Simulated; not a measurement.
Reactions of C2H6F2OSi (`C[SiH2]C(O)(F)F`).

Isolated molecules relaxed with PBE0-D4/def2-TZVP; ΔE leaves out vibrations. CCSD(T)/CBS adds triple-zeta CCSD(T) − MP2 to the extrapolated MP2 energy (def2 sets, frozen cores). This one scheme is used for every species. Elements past krypton have def2 core potentials. For Ge, Te outer-core shells are correlated without core-valence functions, which leaves a few kJ/mol of doubt a bond. Scalar relativity is left out up to krypton. Each species was taken in one conformer, which may not be the lowest.

**Question.** Order these by ΔE at CCSD(T)/CBS, lowest first. (An estimate is asked.)
A. `C[SiH2]C(O)(F)F` + `C[O][AlH2]` → `CO[SiH2]C` + `O[C](F)(F)[AlH2]`
B. `C[SiH2]C(O)(F)F` + `C=C[SiH3]` → `C[SiH2]/C=C/[SiH3]` + `OC(F)F`
C. `C[SiH2]C(O)(F)F` + `OB(O)[TeH]` → `C[SiH2][Te]B(O)O` + `OC(F)F`
D. `C[SiH2]C(O)(F)F` + `CO[B]([AlH2])[SiH3]` → `C[SiH2][B]([AlH2])[SiH3]` + `COC(O)(F)F`
E. `C[SiH2]C(O)(F)F` + `N[PH][AlH2]` → `C[SiH2]N[PH][AlH2]` + `OC(F)F`
F. `C[SiH2]C(O)(F)F` + `C=COC=C` → `C=CO[SiH2]C` + `C=CC(O)(F)F`
G. `C[SiH2]C(O)(F)F` + `[NH2][GeH2][F]` → `C[SiH2][GeH2][F]` + `NC(O)(F)F`
H. `C[SiH2]C(O)(F)F` + `[AlH3]` → `O[C](F)(F)[AlH2]` + `C[SiH3]`

**Answer.** F (-156.6 kJ/mol), C (-99.5 kJ/mol), E (-84.5 kJ/mol), B (-26.9 kJ/mol), H (+0.3 kJ/mol), G (+13.7 kJ/mol), A (+49.3 kJ/mol), D (+111.3 kJ/mol).

Largest T1 diagnostic: 0.015, for `CO[B]([AlH2])[SiH3]`.

Wall times of runs on species here (4 to 15 atoms): PBE0-D4/def2-TZVP relaxation (22 runs), 1.1 to 70 s each on 2 to 4 threads, plus one NVIDIA H100 GPU for 2 of the runs; PBE0-D4/def2-TZVP vibrational analysis (16 runs), 6 s to 4.6 min each on 2 to 4 threads. They ran on various AMD EPYC, Arm Neoverse and Intel Xeon processors (where recorded). Some hosts and some GPUs were shared, and the program was a development build.
